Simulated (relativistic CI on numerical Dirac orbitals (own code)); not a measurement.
Method of calculation: Dirac-Coulomb-Breit CI, separate exchange-only KLI orbitals for each configuration, model QED (radiative potential, 1s self-energy scaled to tabulated hydrogen-like ionisation energies), unscaled Slater integrals (own radial code, finite nucleus).

The strongest absorption lines from the ground level of an ion, among the configurations computed and to levels below about 5830 eV (vacuum wavelength in nm, gf): 0.28951 (0.14), 0.29110 (0.12), 0.29122 (0.11), 0.31268 (0.14), 0.31279 (0.26), 0.45810 (0.24), 1.5111 (1.5), 6.7459 (0.16).

**Question.** Which ion is it?
A. Lv LXXXVIII
B. Rf LXXVI
C. Cf LXX
D. Rf LXXVIII

**Answer.** B. Rf LXXVI has 29 electrons and the ground level 3d¹⁰4s ²S1/2; the strongest line goes to 3d¹⁰4p ²P°3/2. The pattern of lines fixes the number of electrons, and along that sequence the line energies rise steadily with the charge (about as its square where n changes within one kind of shell, about linearly where n is kept but much faster in heavy ions where fine structure, which grows about as Z⁴, sets the gap, and irregularly where shells cross), which fixes Z. Configurations outside the model, such as inner-shell arrays, can give stronger lines. At this charge energies of transitions that change n are usually good to better than 1 %, and those within a shell (Δn = 0) to a few per cent.

LS names give the leading component of a level, which can be under half, so a name can repeat, a term be missing and a line seem to break the LS rules.

Time and hardware: the calculation behind this took 0.59 s (wall time) on one thread (processor not recorded).
